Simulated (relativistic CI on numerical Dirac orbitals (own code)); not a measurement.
**What each ingredient does to the levels of Ds CI**

Base calculation: Dirac-Coulomb-Breit CI, KLI orbitals optimised for each configuration, QED by a radiative potential, unscaled Slater integrals.

Configuration list (outside the closed core 1s2): 2s2 2p6, 2s2 2p5 3s, 2s2 2p5 3p, 2s2 2p5 3d, 2s 2p6 3s, 2s2 2p5 4s, 2s 2p6 3p, 2s2 2p5 4p, 2s2 2p4 3s2, 2s2 2p5 4d, 2s2 2p5 4f, 2s 2p6 3d, 2s2 2p4 3s 3p, 2s2 2p5 5s, 2s2 2p4 3s 3d, 2s2 2p5 5p, 2s2 2p4 3p2, 2s2 2p5 5d, 2s2 2p5 5f, 2s2 2p5 5g, 2s2 2p4 3p 3d, 2s2 2p4 3d2, 2s 2p5 3s2, 2s 2p6 4s, 2s 2p6 4p, 2s 2p5 3s 3p, 2s 2p6 4d, 2s 2p6 4f, 2s 2p5 3s 3d, 2s 2p5 3p2, 2s 2p5 3p 3d, 2s 2p6 5s, 2s 2p6 5p, 2s 2p6 5d, 2s 2p6 5f, 2s 2p6 5g. Levels of other configurations are missing.

Variants: (1) P86 correlation estimate; (2) QED terms removed. Shifts of the energy above 2s2 2p6 1S_0, in eV, for the lowest level and the first level of each name with at least 55 % of one term (blank where a level changes its place among those of its configuration and J or its character, or is not in the variant):

```tsv
Level	Base	Δ(1)	Δ(2)
2s2 2p6 1S_0	0.0	0.0	0.0
2s2 2p5 3s 3P°_2	17715.2	+1.1	-5.4
2s2 2p5 3s 1P°_1	17731.8	+1.1	-5.4
2s2 2p5 3p 3D_3	20808.0	+1.1	+14.3
2s2 2p5 3p 1P_1	20810.5	+1.1	+14.3
2s2 2p5 3p 3P_2	20833.2	+1.1	+14.3
2s2 2p5 3p 1S_0	20937.3	+1.1	+14.4
2s2 2p5 3d 3P°_0	21075.2	+1.1	+20.5
2s2 2p5 3d 3P°_1	21088.1	+1.1	+20.5
2s2 2p5 3d 3F°_4	21606.7	+1.1	+19.5
2s2 2p5 3d 3D°_3	21637.5	+1.1	+19.5
2s2 2p5 3d 1P°_1	21679.2	+1.1	+19.5
2s2 2p5 4s 3P°_2	26900.9	+1.5	+9.2
2s2 2p5 4s 1P°_1	26906.3	+1.5	+9.2
```

At this charge energies of transitions that change n are usually good to better than 1 %, and those within a shell (Δn = 0) to a few per cent.

Ionisation energy from the two ground configurations alone: base 37395.8 eV; QED terms removed 37416.6 eV. The NIST ASD value (theoretical) is 37400 eV.

LS names give the leading component of a level, which can be under half, so a name can repeat, a term be missing and a line seem to break the LS rules.

Run times: 3 timed runs behind this took 1.6 to 4.6 s of wall time each, on one thread (processor not recorded).
